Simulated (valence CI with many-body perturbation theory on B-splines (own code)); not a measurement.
Rn4+: electric-dipole lines

Level of theory: relativistic CI+MBPT: four valence electrons over a frozen Dirac-Fock core [Xe] 4f14 5d10, radial functions for each j: 11 s, 11 p, 10 d, 8 f, 5 g, 2 h, with the one-electron correlation potential Σ1 (screened to all orders), the two-electron term Σ2, the three-electron term Σ3, Breit, model QED; selected single and double excitations, second order for the rest, scaled by the run's own slope (own B-spline code, finite nucleus).

No measured spectrum was set against this ion. As an estimate, levels hold to about 250 cm⁻¹ or 0.2 % of their energy and the worst to 1 %, as in measured heavy ions of charge 2 to 7; those with d or f electrons hold less well. Among the levels kept, up to 280 cm⁻¹ of a level comes from second order outside the variational space, and about a tenth of that is noise between levels of different J, which matters for small intervals. The list stops below the first excitations out of the core.

Lines 201 to 250 of 374 in falling wavelength, among levels below 34.258 eV, chosen from the strongest by gf and those to the six lowest levels. Wavelengths and rates use the calculated energies, so an error of 400 cm⁻¹ moves a line at 173.4 nm by 0.69 % and its rate by three times that or more. Electric multipoles are in the length gauge, E1 and E2 with the static RPA response of the core. Weak lines are less certain than strong ones. Lines between different terms over intervals too small for the method are left out, as are lines whose strength nearly cancels. The highest levels of a list are the least certain.

Levels are named by their leading jj configuration (3d3/2^4 stands for four electrons in 3d with j = 3/2), which in mixed levels can hold well under half, so a name can repeat and another be missing. Letters in brackets count levels of one name in rising energy.

```
λ vac (nm)                   Upper                       Lower   A (s⁻¹)  S (a.u.)
     173.4  (6s^2 6p1/2 7p1/2) J=1  (6s 6p1/2 6p3/2^2) J=2 [a]  2.43e+06  1.87e-02
     173.1  (6s 6p1/2^2 6d3/2) J=1      (6s^2 6p3/2 6d5/2) J=2  3.54e+05  2.72e-03
     173.0  (5f5/2 6s^2 6p3/2) J=1      (6s^2 6p1/2 6d5/2) J=2  4.01e+06  3.07e-02
     168.4  (6s 6p1/2^2 6d3/2) J=2      (6s^2 6p3/2 6d5/2) J=2  9.52e+05  1.12e-02
     168.3  (5f5/2 6s^2 6p1/2) J=3      (6s 6p1/2^2 6p3/2) J=2  8.92e+05  1.47e-02
     167.0  (5f5/2 6s^2 6p3/2) J=1      (6s^2 6p1/2 6d3/2) J=1  3.00e+06  2.07e-02
     164.7  (5f5/2 6s^2 6p3/2) J=3      (6s 6p1/2 6p3/2^2) J=3  6.78e+05  1.05e-02
     160.6  (5f7/2 6s^2 6p3/2) J=2         (6s^2 6p1/2 7s) J=1  6.07e+07  6.21e-01
     160.5  (5f5/2 6s^2 6p3/2) J=4      (6s^2 6p1/2 6d5/2) J=3  3.14e+06  5.77e-02
     159.2  (5f7/2 6s^2 6p3/2) J=4      (6s 6p1/2 6p3/2^2) J=3  2.03e+07  3.64e-01
     157.2  (6s^2 6p1/2 7p3/2) J=2      (6s 6p1/2 6p3/2^2) J=3  4.44e+08  4.25e+00
     156.3  (6s^2 6p3/2 7p1/2) J=1  (6s 6p1/2 6p3/2^2) J=1 [b]  6.40e+05  3.62e-03
     156.2  (5f7/2 6s^2 6p1/2) J=3      (6s 6p1/2^2 6p3/2) J=2  4.45e+07  5.87e-01
     154.8  (6s^2 6p3/2 7p1/2) J=2  (6s 6p1/2 6p3/2^2) J=1 [b]  1.89e+06  1.73e-02
     153.4  (5f7/2 6s^2 6p3/2) J=2      (6s^2 6p1/2 6d5/2) J=3  5.71e+06  5.09e-02
     153.2  (5f7/2 6s^2 6p3/2) J=2      (6s^2 6p1/2 6d5/2) J=2  1.47e+07  1.31e-01
     151.4  (5f7/2 6s^2 6p3/2) J=3      (6s 6p1/2 6p3/2^2) J=3  2.03e+07  2.43e-01
     151.2  (5f5/2 6s^2 6p3/2) J=3      (6s^2 6p1/2 6d3/2) J=2  3.05e+05  3.64e-03
     149.4  (5f5/2 6s^2 6p1/2) J=2      (6s 6p1/2^2 6p3/2) J=2  5.27e+06  4.33e-02
     148.8  (6s 6p1/2^2 6d3/2) J=1  (6s 6p1/2 6p3/2^2) J=1 [b]  6.73e+04  3.28e-04
     148.5  (5f7/2 6s^2 6p3/2) J=2      (6s^2 6p1/2 6d3/2) J=1  6.53e+06  5.27e-02
     148.2  (5f5/2 6s^2 6p3/2) J=2      (6s 6p1/2 6p3/2^2) J=3  1.83e+07  1.47e-01
     145.4  (6s 6p1/2^2 6d3/2) J=2  (6s 6p1/2 6p3/2^2) J=1 [b]  2.73e+05  2.07e-03
     145.2  (6s^2 6p1/2 7p3/2) J=1      (6s^2 6p1/2 6d3/2) J=2  7.62e+06  3.45e-02
     144.9  (5f5/2 6s^2 6p3/2) J=3  (6s 6p1/2 6p3/2^2) J=2 [a]  4.93e+06  5.18e-02
     144.8  (6s^2 6p1/2 7p3/2) J=2      (6s^2 6p1/2 6d3/2) J=2  1.24e+08  9.31e-01
     141.5  (6s^2 6p3/2 7p1/2) J=1  (6s 6p1/2 6p3/2^2) J=2 [b]  1.56e+08  6.54e-01
     140.3  (6s^2 6p3/2 7p1/2) J=2  (6s 6p1/2 6p3/2^2) J=2 [b]  5.43e+07  3.70e-01
     139.9  (6s^2 6p1/2 7p1/2) J=1      (6s 6p1/2^2 6p3/2) J=1  5.74e+07  2.33e-01
     139.9  (5f7/2 6s^2 6p3/2) J=3      (6s^2 6p1/2 6d3/2) J=2  4.57e+04  4.32e-04
     139.5  (6s 6p1/2^2 6p3/2) J=1          (6s^2 6p3/2^2) J=2  8.03e+06  3.23e-02
     139.4  (6s^2 6p1/2 7p3/2) J=1  (6s 6p1/2 6p3/2^2) J=2 [a]  4.18e+08  1.68e+00
     139.1  (6s^2 6p1/2 7p3/2) J=2  (6s 6p1/2 6p3/2^2) J=2 [a]  2.51e+07  1.67e-01
     137.1  (5f5/2 6s^2 6p3/2) J=2      (6s^2 6p1/2 6d3/2) J=2  1.99e+07  1.26e-01
     135.3  (6s 6p1/2^2 6d3/2) J=1  (6s 6p1/2 6p3/2^2) J=2 [b]  6.31e+06  2.32e-02
     134.6  (6s^2 6p3/2 7p1/2) J=1  (6s 6p1/2 6p3/2^2) J=1 [a]  7.39e+07  2.67e-01
     134.5  (5f7/2 6s^2 6p3/2) J=3  (6s 6p1/2 6p3/2^2) J=2 [a]  2.87e+06  2.41e-02
     134.3  (5f5/2 6s^2 6p3/2) J=4      (6s 6p1/2 6p3/2^2) J=3  5.16e+06  5.55e-02
     133.5  (6s^2 6p3/2 7p1/2) J=2  (6s 6p1/2 6p3/2^2) J=1 [a]  1.32e+06  7.76e-03
     132.8  (5f5/2 6s^2 6p3/2) J=1      (6s^2 6p1/2 6d3/2) J=2  1.33e+06  4.60e-03
     132.0  (5f5/2 6s^2 6p3/2) J=2  (6s 6p1/2 6p3/2^2) J=2 [a]  2.40e+06  1.36e-02
     129.6  (6s^2 6p1/2 7p1/2) J=0      (6s 6p1/2^2 6p3/2) J=1  3.12e+08  3.35e-01
     129.3  (5f7/2 6s^2 6p3/2) J=2      (6s 6p1/2 6p3/2^2) J=3  1.67e+07  8.89e-02
     129.1  (6s^2 6p3/2 7p1/2) J=1     (6s^2 6p1/2 7s) J=0 [b]  2.15e+07  6.86e-02
     129.0  (6s 6p1/2^2 6d3/2) J=1  (6s 6p1/2 6p3/2^2) J=1 [a]  1.87e+05  5.93e-04
     127.9  (5f5/2 6s^2 6p3/2) J=1  (6s 6p1/2 6p3/2^2) J=2 [a]  3.53e+05  1.09e-03
     126.4  (6s 6p1/2^2 6d3/2) J=2  (6s 6p1/2 6p3/2^2) J=1 [a]  1.15e+04  5.74e-05
     125.1  (6s^2 6p3/2 7p1/2) J=1         (6s^2 6p1/2 7s) J=1  3.17e+06  9.18e-03
     124.1  (6s^2 6p3/2 7p1/2) J=2         (6s^2 6p1/2 7s) J=1  4.70e+06  2.22e-02
     123.9  (6s 6p1/2^2 6d3/2) J=1     (6s^2 6p1/2 7s) J=0 [b]  1.88e+05  5.31e-04
```

Timing: the run behind this took 3.7 min of wall time on one thread of Intel Xeon at 2.3 GHz. The host was shared with other jobs.
